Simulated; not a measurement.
The numbers below are computed, except where a source is named.
The nobelium ion No+ inside a hard spherical wall (all orbitals vanish at R), configuration held at [Rn] 5f14 7s1 and not refilled when levels cross. Code: a radial shooting solver on a logarithmic mesh with Libxc functionals. Model: scalar-relativistic Kohn-Sham, PBEsol, spin-polarised, spherical densities, finite nucleus; open shells are filled with parallel spins first (spin-orbit coupling, left out, can overturn this in heavy ions); Fermi nuclear charge, rms radius 5.9 fm (estimated from 0.836 A^(1/3) + 0.57 fm). Eigenvalues in eV for spin up, with the zero of energy where the potential of the charges vanishes at infinity; a dash marks a level that is unbound or too diffuse for the functional's potential to be trusted. A positive occupied level is held by the wall or, in an anion where self-interaction has pushed it up, behind a barrier. The pressure on the wall is -dE/dV.

\begin{tabular}{lrrrrrrrrr}
R (bohr) & E (hartree) & kinetic (hartree) & e(6s) & e(6p) & e(5f) & e(7s) & e(6d, empty) & e(7p, empty) & pressure (GPa) \\ \hline
free & -36533.0511 & 45139.510 & -70.799 & -32.803 & -12.865 & -10.147 & -6.315 & -5.365 & 0 \\
20 & -36533.0511 & 45139.510 & -70.799 & -32.803 & -12.865 & -10.147 & -6.315 & -5.365 & < 0.0001 \\
15 & -36533.0511 & 45139.510 & -70.799 & -32.803 & -12.865 & -10.147 & -6.315 & -5.364 & < 0.0001 \\
10 & -36533.0510 & 45139.512 & -70.790 & -32.795 & -12.857 & -10.139 & -6.302 & -5.276 & 0.00367 \\
8 & -36533.0493 & 45139.531 & -70.718 & -32.726 & -12.785 & -10.057 & -6.198 & -4.851 & 0.0851 \\
7 & -36533.0446 & 45139.571 & -70.580 & -32.594 & -12.650 & -9.862 & -6.001 & -4.169 & 0.392 \\
5 & -36532.9712 & 45140.015 & -69.534 & -31.633 & -11.598 & -7.513 & -4.275 & 1.338 & 9.61 \\
4 & -36532.7367 & 45141.258 & -67.578 & -29.852 & -9.533 & -1.653 & -0.774 & 12.128 & 68.4 \\
3.5 & -36532.3585 & 45143.218 & -65.228 & -27.590 & -6.940 & 5.974 & 3.435 & 24.501 & 222 \\
3 & -36531.3510 & 45148.246 & -60.458 & -22.566 & -1.493 & 22.306 & 12.070 & 48.539 & 848 \\
\end{tabular}

Timing: 10 timed runs behind this took 0.35 to 0.98 s of wall time each (median 0.4 s), on one thread (processor not recorded).
